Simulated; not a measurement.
Species: V3+. Configuration: [Ar] 3d2. Calculated with a radial shooting solver on a logarithmic mesh with Libxc functionals: scalar-relativistic Kohn-Sham, PW91, spin-polarised, spherical densities, finite nucleus; open shells are filled with parallel spins first; Fermi nuclear charge, rms radius 3.6002 fm.

Normalised radial functions P(r) = r R(r), r in bohr:

```
   r/bohr * 2p up, o 2p down (the largest magnitude, 1.85, reaches the edge; | marks zero, & curves that meet)
 0.005097 &
 0.005747 &
 0.006479 &
 0.007306 |&
 0.008237 |&
 0.009287 |&
  0.01047 |&
  0.01181 |&
  0.01331 | &
  0.01513 | &
  0.01706 |  &
  0.01923 |  &
  0.02169 |   &
  0.02445 |    &
  0.02757 |     &
  0.03108 |       &
  0.03505 |        &
  0.03951 |          &
  0.04455 |             &
  0.05023 |               &
  0.05709 |                  &
  0.06437 |                      &
  0.07258 |                         &
  0.08183 |                             &
  0.09226 |                                  &
    0.104 |                                      &
   0.1173 |                                          &
   0.1322 |                                              &
   0.1491 |                                                 &
   0.1681 |                                                    &
   0.1911 |                                                      &
   0.2154 |                                                      &
   0.2429 |                                                     &
   0.2739 |                                                  &
   0.3088 |                                              &
   0.3482 |                                         &
   0.3925 |                                   &
   0.4426 |                             &
    0.499 |                      &
   0.5626 |                &
   0.6344 |           &
    0.721 |       &
   0.8129 |    &
   0.9166 |  &
    1.033 |&
    1.165 |&
    1.314 &
    1.481 &
     1.67 &
    1.883 &
    2.123 &
    2.413 &
    2.721 &
    3.068 &
    3.459 &
      3.9 &
    4.397 &
```

2p up: eigenvalue -538.59 eV, 0 radial nodes, <r> = 0.274 bohr, 90 % of the charge inside 0.451 bohr. 2p down: eigenvalue -537.96 eV, 0 radial nodes, <r> = 0.274 bohr, 90 % of the charge inside 0.450 bohr.

The calculation behind this took 0.22 s (wall time) on one thread (processor not recorded).
